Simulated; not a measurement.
Gas-phase electronic energies from the program, PBE0-D4/def2-TZVP geometries. CCSD(T)/CBS adds triple-zeta CCSD(T) − MP2 to the extrapolated MP2 energy (def2 sets, frozen cores). DFT in def2-TZVPP. B3LYP here is the variant with VWN-RPA as its local correlation; programs differ in this. One conformer a species, not always the lowest.

`CB[SiH2]OC` + `BS[SiH3]` → `BS[SiH2]BC` + `CO[SiH3]`  (redistribution)

`CB[SiH2]OC`:

Cartesian coordinates in Å:
```
C 0.279 1.859 -0.814
B -0.734 1.395 0.267
Si -1.176 -0.523 0.699
O -0.404 -1.652 -0.232
C 0.978 -1.883 -0.113
H 1.208 2.036 -0.243
H 0.039 2.822 -1.273
H 0.523 1.125 -1.584
H -1.279 2.233 0.937
H -2.630 -0.759 0.481
H -0.874 -0.785 2.144
H 1.240 -2.248 0.888
H 1.266 -2.642 -0.843
H 1.564 -0.977 -0.313
```

`BS[SiH3]`:

Cartesian coordinates in Å:
```
B -0.539 -0.514 -1.536
S 0.944 -0.791 -0.601
Si 0.474 0.355 1.163
H -1.427 0.160 -1.107
H -0.605 -1.031 -2.608
H -0.744 -0.189 1.809
H 0.264 1.777 0.799
H 1.633 0.233 2.081
```

`BS[SiH2]BC`:

```xyz
13

B     1.617   -0.412   -1.736
S     1.068   -1.882   -0.911
Si    0.508   -1.081    1.038
B    -1.199   -0.137    0.561
C    -1.305    1.385    0.292
H     1.983   -0.537   -2.864
H     1.627    0.648   -1.188
H     0.356   -2.265    1.926
H     1.631   -0.245    1.541
H    -2.176   -0.825    0.446
H    -2.046    1.661   -0.461
H    -1.697    1.779    1.248
H    -0.366    1.909    0.108
```

`CO[SiH3]`:

Cartesian coordinates in Å:
```
C 0.237 0.390 -1.283
O -0.172 -0.651 -0.427
Si -0.255 -0.469 1.203
H -0.426 1.259 -1.204
H 0.203 0.022 -2.309
H 1.261 0.712 -1.063
H -0.724 -1.763 1.747
H -1.203 0.622 1.568
H 1.080 -0.122 1.768
```

Task: Is it downhill or uphill in electronic energy at CCSD(T)/CBS, and by how much? (An estimate is asked.)

Result: Computed: Downhill: ΔE = -9.3 kJ/mol.

Task: What do these levels give: PBE-D4, ωB97M-V, PBE, B3LYP, SCS-MP2/def2-TZVPP, CCSD(T)/def2-TZVPP? (Best estimate.)

Result: The calculation gave: PBE-D4 -9.5, ωB97M-V -7.6, PBE -8.3, B3LYP -7.3, SCS-MP2/def2-TZVPP -9.9, CCSD(T)/def2-TZVPP -8.8 kJ/mol.

Largest T1 diagnostic among the species: 0.014.

In def2-TZVPP, CCSD(T) changes the Hartree–Fock value by −3.3 kJ/mol (the triples alone add −1.2 kJ/mol) and MP2 changes it by −5.6 kJ/mol.

Wall-clock times of runs on species here (8 to 14 atoms): PBE-D4/def2-TZVPP single point (4 runs), 2.3 to 5.5 s each; PBE0-D4/def2-TZVPP single point (4 runs), 2.4 to 6.5 s each; B97M-V/def2-TZVPP single point (3 runs), 8.5 to 13 s each; PBE0-D4/def2-TZVP relaxation (4 runs), 15 s to 2 min each; PBE0-D4/def2-TZVP vibrational analysis (3 runs), 72 s to 3.8 min each; CCSD(T)/def2-TZVPP single point (4 runs), 26 s to 5.5 min each. They ran on 2 to 4 threads of Arm Neoverse N1 or Arm Neoverse V1 (where recorded). Some hosts were shared, and the program was a development build.
